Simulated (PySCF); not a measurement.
Es⁹⁷⁺: ionisation energy

Es⁹⁷⁺ 1s2 (1S) → Es⁹⁸⁺ 1s1 (2S), as a difference of total energies. Computed with PySCF 2.14 in an even-tempered Gaussian basis (16 s from 390 bohr⁻², ratio 2.2; 7 p from 580 bohr⁻², ratio 2.4; 4 d from 1800 bohr⁻², ratio 2.4; 3 f from 2600 bohr⁻², ratio 2.4; 3 g from 3900 bohr⁻², ratio 2.4), with the spin-free X2C one-electron Hamiltonian (Gaussian nucleus). Correlated levels: nothing frozen; virtual orbitals above 40 to 60 times the deepest correlated orbital energy dropped. The calculations carry no spin-orbit coupling.

```csv
method,ionisation energy (eV)
UHF,154860.8
MP2 (all electrons),154863.9
SCS-MP2 (all electrons),154864.5
CCSD (all electrons),154863.9
```

Problem. How much does correlation contribute at MP2 (all electrons)?

Solution. 154863.9 − (154860.8) = 3.1 eV, measured against UHF.

For this ion Breit and QED terms and the two-electron picture change, all absent here, outweigh the differences among the correlated methods.

With two correlated electrons CCSD is exact in that space.

For comparison: 154344 ± 6 eV (theoretical estimate listed by NIST; NIST Atomic Spectra Database, ionization energies).
